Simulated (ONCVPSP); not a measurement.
**boron (B) ONCV: all-electron and pseudo phase curves**

boron (B), optimised norm-conserving Vanderbilt (ONCV), made with ONCVPSP 4.0.1 (PBE, scalar-relativistic). Core [He], reference 2s1.75 2p1.25. Waves: 2s: rc 1.55 bohr, ncon 4, nbas 8, qcut 4.2 1/bohr, 1 projector; 2p: rc 2.55 bohr, ncon 4, nbas 8, qcut 4.7 1/bohr, 2 projectors, debl 0.3 Ha; d scattering state at 0.1 Ha: rc 2.65 bohr, ncon 3, nbas 6, qcut 3.6 1/bohr, 3 projectors, debl 1.4 Ha. Local part: polynomial inside 1.55 bohr (lpopt 2, dvloc0 3 Ha). Core correction: Teter function, fcfact 5.75, rcfact 1.

The phase is arctan(r·R′/R) of the radial function R(r), unwrapped; energies in Ha, scanned from -2 to 5 Ha. A pole is an energy at which the radial function vanishes at the test radius. The pseudo phase is shifted by a multiple of π to meet the all-electron one at the reference energy, and phase errors are pseudo minus all-electron; the curves can meet again beyond the range given. Levels narrower than the energy grid can be missing from the lists of poles.

Question: For each channel, where are the poles, and over which energies does the pseudopotential scatter like the atom?

Answer:

```json
{"channel": "s", "radius (bohr)": "1.57", "reference energy (Ha)": "-0.35", "poles, all-electron": "1.76", "poles, pseudo": "1.70", "unbroken range about the reference energy with phases within 0.05 rad": "below 3.2", "phase error 1 Ha above the reference energy (rad)": "-0.002"}
{"channel": "p", "radius (bohr)": "2.60", "reference energy (Ha)": "-0.14", "poles, all-electron": "0.17, 2.53", "poles, pseudo": "0.17, 2.62", "unbroken range about the reference energy with phases within 0.05 rad": "below 3.3", "phase error 1 Ha above the reference energy (rad)": "+0.006"}
{"channel": "d", "radius (bohr)": "2.69", "reference energy (Ha)": "0.10", "poles, all-electron": "1.45, 4.45", "poles, pseudo": "1.45, 4.44", "unbroken range about the reference energy with phases within 0.05 rad": "the whole range", "phase error 1 Ha above the reference energy (rad)": "-0.000"}
```

Phases in the p channel:

```
E (Ha)  all-electron  pseudo
 -1.98         1.318   1.318
 -1.80         1.301   1.301
 -1.62         1.280   1.280
 -1.44         1.253   1.253
 -1.26         1.218   1.218
 -1.08         1.169   1.169
 -0.90         1.095   1.095
 -0.72         0.971   0.971
 -0.54         0.712   0.712
 -0.36         0.038   0.038
 -0.18        -0.927  -0.927
  0.00        -1.369  -1.369
  0.18        -1.578  -1.578
  0.36        -1.728  -1.728
  0.54        -1.888  -1.888
  0.72        -2.142  -2.140
  0.90        -2.700  -2.691
  1.08        -3.618  -3.602
  1.26        -4.139  -4.127
  1.44        -4.361  -4.352
  1.62        -4.478  -4.470
  1.80        -4.552  -4.544
  1.98        -4.605  -4.596
  2.16        -4.646  -4.636
  2.34        -4.680  -4.668
  2.52        -4.711  -4.697
  2.70        -4.741  -4.723
  2.88        -4.772  -4.748
  3.06        -4.805  -4.774
  3.24        -4.846  -4.801
  3.42        -4.900  -4.832
  3.60        -4.980  -4.869
  3.78        -5.123  -4.918
  3.96        -5.452  -4.986
  4.14        -6.314  -5.094
  4.32        -7.135  -5.293
  4.50        -7.441  -5.730
  4.68        -7.576  -6.540
  4.86        -7.651  -7.132
```

Timing: the ONCVPSP run behind this took 3 s on one thread (processor not recorded).
